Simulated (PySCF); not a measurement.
H₃HfO₃, doublet, at the geometry of the source list (the multiplicity is a formal guess) (core potentials on Hf).

PySCF was given this input:
```python
from pyscf import gto, scf

mol = gto.Mole()
mol.atom = '''
    Hf    0.06950000   -0.09380000    0.10170000
    O     1.58570000   -0.12080000   -0.95190000
    H     2.48530000   -0.43640000   -1.10610000
    O    -0.39430000   -0.92940000    1.68410000
    H    -1.19450000   -0.91180000    2.22730000
    O    -1.28610000    0.98250000   -0.57020000
    H    -1.26560000    1.50980000   -1.38500000
'''
mol.basis = 'def2-tzvp'
mol.ecp = {'Hf': 'def2-tzvp'}
mol.spin = 1
mol.verbose = 4
mol.build()

mf = scf.UHF(mol)
mf = mf.density_fit(auxbasis='def2-universal-jkfit')
mf.kernel()
```

Q: What does this run give for the total energy, nuclear repulsion energy, <S^2>, number of basis functions?

A: 
```json
{
 "total_energy": "-274.066205 Ha",
 "nuclear_repulsion_energy": "141.6054 Eh",
 "<S^2>": "0.756",
 "number_of_basis_functions": "151"
}
```

These values belong to the state on which the SCF converged, which isn't shown to be the lowest.
